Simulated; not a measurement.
Reactions of Cl2FH3OSSi2 (`O[SiH2]S[Si](F)(Cl)Cl`).

Isolated molecules relaxed with PBE0-D4/def2-TZVP; ΔE leaves out vibrations. CBS: MP2 limit from def2 TZ/QZ plus the TZ coupled-cluster correction, frozen cores. This one scheme is used for every species. Functionals use def2-TZVPP. Elements past krypton have def2 core potentials. For As, Sn outer-core shells are correlated without core-valence functions, which leaves a few kJ/mol of doubt a bond. Scalar relativity is left out up to krypton. One conformer a species, not always the lowest.

| reaction | B2PLYP (eV) | CCSD(T)/CBS(def2) (eV) |
| --- | --- | --- |
| `O[SiH2]S[Si](F)(Cl)Cl` + `[SiH3][SnH3]` → `O[SiH2][SiH2][SnH3]` + `F[Si](S)(Cl)Cl` | 0.81 | 0.79 |
| `O[SiH2]S[Si](F)(Cl)Cl` + CH₃OH → `CO[Si](F)(Cl)Cl` + `O[SiH2]S` | -0.58 | -0.50 |
| `O[SiH2]S[Si](F)(Cl)Cl` + `[AsH3]` → `O[SiH2][AsH2]` + `F[Si](S)(Cl)Cl` | 0.52 | 0.54 |
| `O[SiH2]S[Si](F)(Cl)Cl` + H–F → `F[Si](F)(Cl)Cl` + `O[SiH2]S` | -0.91 | -0.77 |
| `O[SiH2]S[Si](F)(Cl)Cl` + `CNC` → `CN(C)[SiH2]O` + `F[Si](S)(Cl)Cl` | 0.08 | 0.11 |
| `O[SiH2]S[Si](F)(Cl)Cl` + HCl → `F[Si](Cl)(Cl)Cl` + `O[SiH2]S` | -0.32 | -0.25 |
| `O[SiH2]S[Si](F)(Cl)Cl` + `N=C=O` → `O=C=N[SiH2]O` + `F[Si](S)(Cl)Cl` | -0.35 | -0.27 |
| `O[SiH2]S[Si](F)(Cl)Cl` + `O[SiH](O)O` → `O[SiH2]O[SiH](O)O` + `F[Si](S)(Cl)Cl` | -0.60 | -0.56 |

Largest T1 diagnostic: 0.018, for `N=C=O`.

Wall times of runs on species here: PBE0-D4/def2-TZVP vibrational analysis (16 runs), 1.2 s to 4 min each. They ran on 2 to 4 threads of various AMD EPYC and Intel Xeon processors (where recorded), plus one NVIDIA H100 GPU for one of the runs. Some shared hosts and GPUs; development build.
